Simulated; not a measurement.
`BB(C)F` + `BF` → `BB(F)BF` + CH₄  (formal exchange of groups at a B–C bond)

Computed with an electronic-structure code on PBE0-D4/def2-TZVP structures; ΔE is electronic, products minus reactants. CBS: MP2 limit from def2 TZ/QZ plus the TZ coupled-cluster correction, frozen cores. This one scheme is used for every species. DFT in def2-TZVPP. HSE06 is defined as in plane-wave codes. One conformer a species, not always the lowest.

(1) Is it downhill or uphill in electronic energy at CCSD(T)/CBS, and by how much? (An estimate is asked.)

(2) What do these levels give: r2SCAN-D4, PBE0-D4, HSE06-D4, B2PLYP, revPBE, PBE0, r2SCAN0, BHLYP, MP2/def2-TZVPP, SCS-MP2/def2-TZVPP, MP2/def2-QZVPP, SCS-MP2/def2-QZVPP? (Estimate.)

(3) What do rigid-rotor, harmonic-oscillator terms from PBE0-D4/def2-TZVP frequencies (298.15 K, 1 bar) make of the CCSD(T)/CBS value? (Estimate.)

Largest T1 diagnostic among the species: 0.014.

Answers

(1) The calculation gave: Uphill: ΔE = +0.45 eV.

(2) The program gave: r2SCAN-D4 0.41, PBE0-D4 0.40, HSE06-D4 0.40, B2PLYP 0.44, revPBE 0.32, PBE0 0.40, r2SCAN0 0.45, BHLYP 0.45, MP2/def2-TZVPP 0.51, SCS-MP2/def2-TZVPP 0.49, MP2/def2-QZVPP 0.51, SCS-MP2/def2-QZVPP 0.49 eV.

(3) The calculation gave: ΔZPE = +0.02 eV, ΔH = +0.49 eV, ΔS = -19 J/(mol·K), ΔG = +0.55 eV. Modes under 50 cm⁻¹ make the entropy rough.

From BLYP to BHLYP (50 % exact exchange), in def2-TZVPP and without D4, ΔE moves by +0.10 eV. Leaving LDA and LC-ωPBE aside and taking each functional with its dispersion term where it has one, the values, not all of them listed here, spread over 0.12 eV, from revPBE-D4 to PBE-QIDH. LDA lies +0.05 eV from PBE without D4.

Wall times of runs on species here (4 to 9 atoms): HSE06-D4/def2-TZVPP single point, 0.35 s; PBE-D4/def2-TZVPP single point (4 runs), 0.3 to 2.5 s each; PBE0-D4/def2-TZVP relaxation (4 runs), 0.85 to 42 s each; PBE0-D4/def2-TZVP vibrational analysis (4 runs), 1.7 s to 1.9 min each. They ran on 2 threads of AMD EPYC 7B13 or Arm Neoverse V1 (where recorded). Some hosts were shared, so the times are rough. The program was a development build.
